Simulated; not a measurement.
Consider the formal exchange of groups at a C–O bond: `C[O][Sc]([Cl])[Cl]` + `OB[SiH3]` → `CB(O)[SiH3]` + `[OH][Sc]([Cl])[Cl]`.

Computed with an electronic-structure code on PBE0-D4/def2-TZVP structures; ΔE is electronic, products minus reactants. CBS: MP2 limit from def2 TZ/QZ plus the TZ coupled-cluster correction, frozen cores. DFT in def2-TZVPP. For Sc outer-core shells are correlated without core-valence functions, which leaves a few kJ/mol of doubt a bond. Scalar relativity is left out up to krypton. One conformer a species, not always the lowest.

CCSD(T)/CBS gives -96.9 kJ/mol.

(1) Another level gave -94.5 kJ/mol. Which?
A. BLYP-D4/def2-TZVPP
B. HF/def2-TZVPP
C. r2SCAN0/def2-TZVPP
D. CCSD(T)/def2-TZVPP

Largest T1 diagnostic among the species: 0.015.

Answers

(1) D. CCSD(T)/def2-TZVPP -94.5, r2SCAN0 -100.4, BLYP-D4 -88.2, HF/def2-TZVPP -82.2 kJ/mol.

Leaving LDA and LC-ωPBE aside and taking each functional with its dispersion term where it has one, the values, not all of them listed here, spread over 12.6 kJ/mol, from r2SCAN0-D4 to BLYP-D4. LDA lies −7.2 kJ/mol from PBE without D4. At CCSD(T), def2-SVP lies +20.4 kJ/mol from the extrapolated value and def2-TZVPP +2.3 kJ/mol. From BLYP to BHLYP (50 % exact exchange), in def2-TZVPP and without D4, ΔE moves by −5.4 kJ/mol.

CCSD(T)/CBS has its own doubt, a few kJ/mol and more with outer-core shells, so smaller differences from it don't rank the levels.

Wall times of runs on species here (5 to 11 atoms): BLYP-D4/def2-TZVPP single point (4 runs), 0.75 to 3.1 s each; PBE0-D4/def2-TZVPP single point (4 runs), 0.85 to 4.5 s each; PBE0-D4/def2-TZVP relaxation (4 runs), 5.5 to 63 s each; CCSD(T)/def2-TZVPP single point (4 runs), 16 s to 4.9 min each. They ran on 2 to 4 threads of Arm Neoverse V1 or Intel Xeon Platinum 8259CL (where recorded). Some hosts were shared with other jobs. The program was a development build.
